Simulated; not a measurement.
`BrB1CN1` + `CB(Cl)Cl` → `ClB(Cl)B1CN1` + `CBr` at 298.15 K and 1 bar (formal exchange of groups at a B–Br bond).

Program: an electronic-structure code. Geometries: PBE0-D4/def2-TZVP. ΔE: electronic, gas phase. CCSD(T)/CBS is the MP2 limit (def2-TZVPP, def2-QZVPP) plus CCSD(T) − MP2 in def2-TZVPP, frozen cores. For Br outer-core shells are correlated without core-valence functions, which leaves a few kJ/mol of doubt a bond. Scalar relativity is left out up to krypton. One conformer a species, not always the lowest.

| species | CCSD(T)/CBS energy (Eh) | H − E (kJ/mol) | S (J/(mol·K)) |
| --- | --- | --- | --- |
| `BrB1CN1` | -2692.68185 | 136.8 | 303.7 |
| `CB(Cl)Cl` | -984.30310 | 129.2 | 319.7 |
| `ClB(Cl)B1CN1` | -1063.75794 | 159.7 | 368.5 |
| `CBr` | -2613.17401 | 108.4 | 245.6 |

H − E and S are ideal-gas, rigid-rotor, harmonic terms from PBE0-D4/def2-TZVP, for one conformer and one mirror image of each species. 1 Eh = 2625.50 kJ/mol, R = 8.31446 J/(mol·K).

Q: By hand: ΔE, ΔH, ΔS and ΔG.

A: ΔE = (-1063.75794) + (-2613.17401) − (-2692.68185) − (-984.30310) = 0.05300 Eh = 139.2 kJ/mol. Δ(H − E) = 159.7 + 108.4 − 136.8 − 129.2 = 2.1, so ΔH = 141.3 kJ/mol. ΔS = 368.5 + 245.6 − 303.7 − 319.7 = -9.3 J/(mol·K). ΔG = 141.3 − 298.15 × (-9.3)/1000 = 144.1 kJ/mol.

Q: By hand: the equilibrium constant, and the temperature at which ΔG would vanish if ΔH and ΔS stayed fixed.

A: log₁₀ K = −ΔG/(RT ln 10) = -25.2. ΔH and −TΔS have one sign here, so there is no such temperature.

The number of gas molecules stays the same, so ΔS is small and ΔH decides. A doubt of 5 kJ/mol in ΔE shifts log₁₀ K by 0.9 here. Other conformers and mirror images would add mixing entropy, several J/(mol·K) or more a flexible species. Modes under 60 cm⁻¹, often nearly free rotors, make the harmonic entropy too high. These are equilibria of isolated gas molecules and say nothing of rates. Largest T1 diagnostic: 0.014 (customary marks: 0.02 for closed shells, 0.045 for open ones).

ΔS is within the doubt of such terms, so its sign, and with it that verdict, could turn.

Wall-clock times of runs on species here (5 to 9 atoms): PBE0-D4/def2-TZVPP single point (4 runs), 1.6 to 3.8 s each; MP2/def2-QZVPP single point (4 runs), 9.5 to 20 s each; PBE0-D4/def2-TZVP relaxation (4 runs), 9 to 51 s each; CCSD(T)/def2-TZVPP single point (4 runs), 6 s to 2.6 min each; PBE0-D4/def2-TZVP vibrational analysis (4 runs), 26 s to 2.6 min each. They ran on 2 to 4 threads of Arm Neoverse V1 or Arm Neoverse V2 (where recorded). Some hosts were shared, so the times are rough. The program was a development build.
